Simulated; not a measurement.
Species: Th4+. Configuration: [Rn]. Calculated with a radial shooting solver on a logarithmic mesh with Libxc functionals: scalar-relativistic Kohn-Sham, BLYP, spin-polarised, spherical densities, finite nucleus; Fermi nuclear charge, rms radius 5.7848 fm. Some entries of the table are withheld. Estimate them.

| orbital | occ. | eigenvalue (eV) | r(max) (bohr) | <r> (bohr) |
|---|---|---|---|---|
| 1s | 2 | -109952.8 | 0.008453 | 0.01410 |
| 2s | 2 | -20419.16 | 0.04996 | 0.05923 |
| 2p | 6 | -17106.50 | 0.04243 | 0.05486 |
| 3s | 2 | -5142.840 | (1) | 0.1528 |
| 3p | 6 | (2) | 0.1434 | 0.1565 |
| 3d | 10 | -3384.010 | 0.1171 | 0.1422 |
| 4s | 2 | -1317.577 | 0.3150 | 0.3318 |
| 4p | 6 | -1014.799 | 0.3355 | 0.3565 |
| 4d | 10 | (3) | 0.3390 | 0.3707 |
| 4f | 14 | -362.6380 | 0.2962 | 0.3702 |
| 5s | 2 | -315.9694 | 0.6596 | 0.6972 |
| 5p | 6 | -223.5579 | 0.7323 | 0.7844 |
| 5d | 10 | -123.7962 | 0.8337 | 0.9276 |
| 6s | 2 | -78.1404 | 1.406 | 1.516 |
| 6p | 6 | -54.8245 | (4) | 1.812 |

Answer. 
(1) 3s r(max) (bohr): 0.1412
(2) 3p eigenvalue (eV): -4217.365
(3) 4d eigenvalue (eV): -699.8553
(4) 6p r(max) (bohr): 1.656

The calculation behind this took 0.4 s on one thread (processor not recorded).
